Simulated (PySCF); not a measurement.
# Property card for In(SeMe2)H3, `[H][In]([H])([H])<-[Se](C)C`

Compound: In(SeMe2)H3, C2H9InSe.
Geometry (PBE0-D3(BJ)/def2-SVP, Å), atoms numbered from 1 in this order:
```xyz
13
C2H9InSe angstrom
In     0.5662    0.8099   -2.0303
Se     0.4901    0.6798    0.8206
C      0.9531   -1.1982    0.9682
C     -1.4340    0.4856    0.9635
H      0.4388   -1.7659    0.1813
H      0.6839   -1.5688    1.9660
H      2.0392   -1.2728    0.8259
H     -1.7939   -0.2058    0.1897
H     -1.6976    0.1268    1.9671
H     -1.8693    1.4798    0.7982
H      2.2899    0.7542   -2.2488
H     -0.2998    2.3079   -2.2101
H     -0.3360   -0.6845   -2.1690
```

**PBE0-D3(BJ)/def2-SVP geometry optimisation, gas phase, def2 core potentials past Kr (PySCF)**

```
Rotational constants A, B, C : 4.331, 0.936, 0.880 GHz
```

From CAM-B3LYP/def2-SVPD ground state, ΔSCF and vertical TDDFT (core frozen in the response) (PySCF):

```
Dipole moment                            : 4.08 D
HOMO energy                              : -8.64 eV
LUMO energy                              : 0.39 eV
HOMO–LUMO gap                            : 9.03 eV
Lowest singlet excitation                : 5.49 eV (226 nm, f = 0.002)
Lowest triplet excitation (Tamm–Dancoff) : 5.05 eV
Static isotropic polarisability          : 98.9 au
Vertical ionisation energy               : 9.39 eV
```

**KT2/pcSseg-1 (def2-TZVP on In) ground state and GIAO shieldings (PySCF)**

```
13C chemical shifts (computed TMS as zero) by class         : 21.2 (C3/C4) ppm
1H chemical shifts (computed TMS as zero) by class          : 5.17 (H11/H12/H13), 2.02 (H5/H6/H7/H8/H9/H10) ppm
Isotropic shieldings of nuclei other than C and H, by class : 1757 (Se2) ppm
```

Monoisotopic mass (most abundant isotopes): 227.8908 u.

The rotational constants make it an asymmetric top with κ = (2B − A − C)/(A − C) = -0.97, nearer the prolate limit (−1). The polarisability is 14.66 Å³ as a volume (1 au = 0.148185 Å³). The largest Löwdin shares of the HOMO are 0.59 on Se2, 0.13 on In1, 0.07 on C3 and 0.07 on C4. No computed singlet falls in the visible range (750 to 380 nm, 1.65 to 3.26 eV); S1 lies 2.23 eV above its blue end. The ΔSCF ionisation energy exceeds −ε(HOMO) by 0.75 eV with CAM-B3LYP. The 10 singlets span 5.49 to 7.22 eV, and their oscillator strengths add up to 0.90. The principal polarisabilities are 87.9, 100.5 and 108.4 au; their mean is the isotropic value. With B = h/(8π²I), that is 505.379 GHz u Å² over I, the principal moments of inertia are 116.7, 540.2 and 574.2 u Å² (most abundant isotopes).

Geometry: PBE0-D3(BJ)/def2-SVP; no solvent or vibrations. Atoms past krypton carry effective core potentials; spin–orbit coupling is left out. Atoms bound to In and Se lack the heavy atom's spin–orbit term in their shielding, so their NMR values are less reliable. NMR classes are plain means over equivalent atoms (diastereotopic ones count apart unless rotation or inversion swaps them), as if these changed places fast; in this geometry the members of some classes differ.

For the TDDFT job (CAM-B3LYP/def2-SVPD), the run took 2.6 min (grids of density and orbitals included) on Arm Neoverse V2, one thread (shared host), and the process peaked at 1.1 GiB of memory.
